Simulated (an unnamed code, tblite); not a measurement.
Cost and result up the ladder for Cu(CO)(vinyl) (C₃H₃CuO) (8 atoms). Total charge 0; singlet. Geometry: r2SCAN-D4/def2-SVP.

| atom | x (Å) | y (Å) | z (Å) |
| --- | --- | --- | --- |
| Cu1 | -0.2994 | 0.4201 | -0.9910 |
| C2 | -1.0158 | 1.6055 | -2.1496 |
| O3 | -1.4652 | 2.3585 | -2.8773 |
| C4 | 0.4559 | -0.8121 | 0.2333 |
| C5 | 0.4600 | -0.6563 | 1.5737 |
| H6 | 0.9409 | -1.7403 | -0.1178 |
| H7 | 0.0149 | 0.2174 | 2.0700 |
| H8 | 0.9088 | -1.3928 | 2.2587 |

The unnamed code on 4 threads of Arm Neoverse V2 on a shared host; xTB runs through tblite. Times are rough, summed over both states, and most runs start from the orbitals of an earlier one. PBE-QIDH/def2-TZVP serves as the yardstick here, not as an exact answer. The other state is a triplet at its own geometry, which has other bonds, so the gap mixes isomer and spin.

The xTB rows come from tblite. LC-ωPBE has ω = 0.4 bohr⁻¹. B3LYP takes the VWN-RPA correlation. HSE06 is defined as in plane-wave codes, on full-range PBE exchange. Correlated methods freeze 13 core orbitals.

Second-order perturbation terms are unreliable where d shells bring near-degenerate states, and here MP2/def2-TZVP lies more than 0.4 eV from the median of the functionals without such a term.

Correlated methods converge slowly with the basis.

xTB has no spin-polarisation term.

```csv
level,functions,wall time,triplet − singlet (eV),difference from PBE-QIDH/def2-TZVP (eV),remarks
GFN1-xTB,31,–,2.34,0.06,–
GFN2-xTB,28,–,2.64,0.36,–
PBE-D4/def2-TZVP (with forces),187,4.8 s,2.03,-0.25,–
BLYP-D4/def2-TZVP,187,4.9 s,2.22,-0.06,–
MP2/def2-TZVP,187,5.1 s,2.54,0.25,test for broken spin undecided (singlet)
LC-ωPBE/def2-TZVP,187,5.8 s,2.17,-0.12,–
PBE0-D4/def2-TZVP,187,7.2 s,2.08,-0.20,–
B3LYP-D4/def2-TZVP,187,7.6 s,2.27,-0.02,–
HSE06-D4/def2-TZVP,187,7.9 s,2.08,-0.21,–
RPA@PBE/def2-TZVP,187,8.8 s,2.42,0.14,test for broken spin undecided (singlet)
PBE-QIDH/def2-TZVP,187,10 s,2.28,0.00,test for broken spin undecided (singlet)
r2SCAN-D4/def2-TZVP,187,11 s,1.85,-0.43,–
```
